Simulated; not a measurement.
The numbers below are computed, except where a source is named.
The berkelium ion Bk8+, 89 electrons, occupied as [Hg] 5f6 6p3. Code: a radial shooting solver on a logarithmic mesh with Libxc functionals. Model: Dirac Kohn-Sham, PBE, spin-unpolarised, spherical densities, finite nucleus; open shells fill j = l - 1/2 first; Fermi nuclear charge, rms radius 5.82 fm (estimated from 0.836 A^(1/3) + 0.57 fm).

Normalised radial functions P(r) = r R(r) (large component), r in bohr:

r	5f7/2
0.001063	0.0000
0.00165	0.0000
0.002541	0.0000
0.003914	0.0000
0.006029	0.0000
0.009287	0.0001
0.01431	0.0007
0.02221	0.0031
0.03421	0.0130
0.0527	0.0484
0.08118	0.1492
0.125	0.3515
0.1942	0.5556
0.2991	0.4013
0.4606	-0.2941
0.7096	-0.9818
1.093	-0.9779
1.697	-0.4729
2.614	-0.0967
4.026	-0.0051

5f7/2 (empty): eigenvalue -109.74 eV, 1 radial node at r = 0.394 bohr, <r> = 1.04 bohr, 90 % of the charge inside 1.58 bohr.

Cost: the run behind this took 0.22 s on one thread (processor not recorded).
